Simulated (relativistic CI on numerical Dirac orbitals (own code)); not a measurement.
# One change at a time: Cm⁹⁴⁺

Base calculation: Dirac-Coulomb-Breit CI, orbitals from a KLI potential per configuration, QED by a radiative potential, unscaled Slater integrals.

Configuration list: 1s2, 1s 2s, 1s 2p, 1s 3s, 1s 3p, 1s 3d, 1s 4s, 1s 4p, 1s 4d, 1s 4f, 1s 5s, 1s 5p, 1s 5d, 1s 5f, 1s 5g, 1s 6s, 1s 6p, 1s 6d, 2s2. Levels of other configurations are missing.

Variants: (1) P86 correlation estimate. Shifts of the energy above 1s2 1S_0, in eV, for the lowest level and the first level of each name with at least 55 % of one term (blank where a level changes its place among those of its configuration and J or its character, or is not in the variant):

```
      Level    Base  Δ(1)
   1s2 1S_0       0     0
 1s 2s 3S_1  106050    +2
1s 2p 3P°_1  106197    +2
1s 2p 3P°_0  106332    +2
 1s 2s 1S_0  106339    +2
1s 2p 3P°_2  111593    +2
1s 2p 1P°_1  111660    +2
 1s 3s 3S_1  127419    +3
1s 3p 3P°_1  127455    +3
1s 3p 3P°_0  127489    +3
 1s 3s 1S_0  127495    +3
1s 3p 3P°_2  129065    +3
 1s 3d 3D_2  129073    +3
 1s 3d 3D_1  129082    +3
1s 3p 1P°_1  129087    +3
 1s 3d 3D_3  129472    +3
 1s 3d 1D_2  129478    +3
 1s 4s 3S_1  134634    +3
1s 4p 3P°_1  134648    +3
1s 4p 3P°_0  134661    +3
 1s 4s 1S_0  134664    +3
1s 4p 3P°_2  135317    +3
```

At this charge energies of transitions that change n are usually good to better than 1 %, and those within a shell (Δn = 0) to a few per cent.

Ionisation energy from the two ground configurations alone: base 143303 eV. The NIST ASD value (theoretical) is 143311 eV.

LS names give the leading component of a level, which can be under half, so a name can repeat, a term be missing and a line seem to break the LS rules.

Cost: two timed runs behind this took 1.4 s of wall time each, on one thread (processor not recorded).
